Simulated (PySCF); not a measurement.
Choosing a molecule for a target property.

All species are isolated and taken at one optimised geometry (atoms past krypton carry core potentials, spin–orbit coupling is left out). Electronic properties by PySCF.

Dipoles, sizes and rotational constants follow the conformer. The torsions of the flexible species, by atom-mapped SMILES:
- `[OH:1][BH:2][OH:3]`: H–O1–B2–O3 -179°, H–O3–B2–O1 180°
- `[OH:1][CH2:2][C@H:3]1[CH2:4][O:5]1`: O1–C2–C3–C4 -137°, H–O1–C2–C3 56°
- `[CH3:1][O:2][C@H:3]1[CH2:4][O:5]1`: C1–O2–C3–C4 -147°
- `[CH3:1][CH2:2][CH2:3][CH2:4][NH:5][CH3:6]`: C1–C2–C3–C4 179°, C2–C3–C4–N5 177°, C3–C4–N5–C6 180°

The conformers of `CC#C[C@@]1(CC)CCOC=C1F` aren't listed.

Question: Wanted: HOMO energy above -8.6 eV (B3LYP/def2-SVPD) and static isotropic polarisability below 100 au (B3LYP/def2-SVPD), at PBE0-D3(BJ)/def2-SVP geometries. Which candidate meets both?
A. `N#C[c-]12->[Hf+]345([Cl])([Cl])([Cl])<-[cH]([cH]->3[cH]->41)[cH]->52` (C6H4Cl3HfN)
B. `OC[C@H]1CO1` (C3H6O2)
C. `CC#C[C@@]1(CC)CCOC=C1F` (C10H13FO)
D. `OBO` (BH3O2)

Answer: B. Computed values:
```
                                                                          species  HOMO energy  static isotropic polarisability
                                                                      OBO (BH3O2)     -9.02 eV                          25.3 au
N#C[c-]12->[Hf+]345([Cl])([Cl])([Cl])<-[cH]([cH]->3[cH]->41)[cH]->52 (C6H4Cl3HfN)     -8.12 eV                         147.4 au
                                                             OC[C@H]1CO1 (C3H6O2)     -7.69 eV                          45.0 au
                                                CC#C[C@@]1(CC)CCOC=C1F (C10H13FO)     -6.08 eV                         121.4 au
```

Question: Wanted: lowest singlet excitation above 7.7 eV (TDDFT B3LYP/def2-SVPD) and vertical ionisation energy above 10 eV (ΔSCF B3LYP/def2-SVPD), at PBE0-D3(BJ)/def2-SVP geometries. Which candidate meets both?
A. `OC[C@H]1CO1` (C3H6O2)
B. `OBO` (BH3O2)
C. `N#C[c-]12->[Hf+]345([Cl])([Cl])([Cl])<-[cH]([cH]->3[cH]->41)[cH]->52` (C6H4Cl3HfN)
D. `CCCCNC` (C5H13N)
E. `CO[C@H]1CO1` (C3H6O2)

Answer: B. Computed values:
| species | lowest singlet excitation | vertical ionisation energy |
| --- | --- | --- |
| N#C[c-]12->[Hf+]345([Cl])([Cl])([Cl])<-[cH]([cH]->3[cH]->41)[cH]->52 (C6H4Cl3HfN) | 4.64 eV | 9.84 eV |
| CCCCNC (C5H13N) | 5.66 eV | 8.60 eV |
| OC[C@H]1CO1 (C3H6O2) | 7.05 eV | 10.11 eV |
| CO[C@H]1CO1 (C3H6O2) | 7.51 eV | 10.32 eV |
| OBO (BH3O2) | 7.93 eV | 11.94 eV |

Run times: 6 timed runs behind this (TDDFT B3LYP/def2-SVPD; inputs of 6 to 25 atoms) needed 9.9 s to 14 min of wall time each (median 77 s), on 1 to 2 threads of various AMD EPYC, Arm Neoverse and Intel Xeon processors (where recorded). Some hosts were shared with other jobs, which can slow a run.
